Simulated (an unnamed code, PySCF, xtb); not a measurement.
Energy difference R1 → P1, each structure at its B3LYP-D3(BJ)/def2-TZVP stationary point, reached from a drawn start; harmonic modes at that level show minima.
R1, H6INSi (SMILES N.[SiH3]I) (charge 0, multiplicity 1):
```xyz
9

Si     0.6287     0.6741     0.5920
I      2.0783     2.2286     1.9573
H      1.5860     0.1225    -0.3784
H     -0.3797     1.5900     0.0380
H      0.1382    -0.2708     1.6065
N     -0.8555    -0.9173    -0.8056
H     -0.8612    -0.6475    -1.7833
H     -0.5202    -1.8730    -0.7504
H     -1.8148    -0.9067    -0.4762
```
P1, H6INSi (SMILES I.N[SiH3]) (charge 0, multiplicity 1):
```xyz
9

Si     1.0348     0.4987     0.3130
I     -3.2469    -0.0804     0.6248
H      2.4651     0.4290    -0.0762
H      0.5425     1.8729     0.0905
H      0.9017     0.0998     1.7284
N     -0.0013    -0.5673    -0.6137
H     -0.1164    -0.3655    -1.5986
H      0.1262    -1.5637    -0.4915
H     -1.7056    -0.3235     0.0233
```

P less R. No zero-point or thermal terms; no spin–orbit coupling. One arrangement of each flexible species, with no search for the lowest. No counterpoise correction.

Correlated levels freeze the cores. In cc and def2 sets filled d and f shells under p-block atoms count as core. CBS: X⁻³ extrapolation of the correlation energy, Hartree–Fock from the larger set.

Codes used: unnamed code (Gaussian orbitals); PySCF for the D3/D4 terms; xtb for the GFN methods. No computed number here is a measurement. Elements past Kr take the def2 small-core potentials, without spin–orbit coupling.

```json
[
 {"level": "GFN2-xTB", "reaction energy (kJ/mol)": "17.8"},
 {"level": "PBE/def2-TZVPPD", "reaction energy (kJ/mol)": "46.9"},
 {"level": "PBE-D4/def2-TZVPPD", "reaction energy (kJ/mol)": "46.8"},
 {"level": "r2SCAN/def2-TZVPPD", "reaction energy (kJ/mol)": "45.2"},
 {"level": "B97M-V/def2-TZVPPD", "reaction energy (kJ/mol)": "43.7"},
 {"level": "wB97X-V/def2-TZVPPD", "reaction energy (kJ/mol)": "48.8"},
 {"level": "wB97M-V/def2-TZVPPD", "reaction energy (kJ/mol)": "51.6"},
 {"level": "CCSD/def2-SVPD", "reaction energy (kJ/mol)": "48.5"},
 {"level": "CCSD(T)/CBS(def2-TZVPPD, def2-QZVPPD)", "reaction energy (kJ/mol)": "…"}
]
```

What belongs in the gaps?


- CCSD(T)/CBS(def2-TZVPPD, def2-QZVPPD), reaction energy (kJ/mol): 49.1

The unnamed code is an electronic-structure program.
